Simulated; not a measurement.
The gradient vanishes at this geometry of CrH4.

```xyz
5

Cr     0.0002    -0.0003    -0.0001
H     -0.0177    -0.0056     1.5915
H      1.5065    -0.0193    -0.5141
H     -0.7257     1.3119    -0.5335
H     -0.7632    -1.2868    -0.5439
```
Charge 0, spin multiplicity 3.

**Question.** Minimum or saddle, according to r2SCANh/def2-TZVP, unrestricted?

**Answer.** Minimum. Harmonic wavenumbers (cm⁻¹): 543, 543, 543, 706, 706, 1766, 1813, 1813, 1813. No other multiplicity that converged ends lower. <S²> is 2.22 against 2.00 for a pure state.
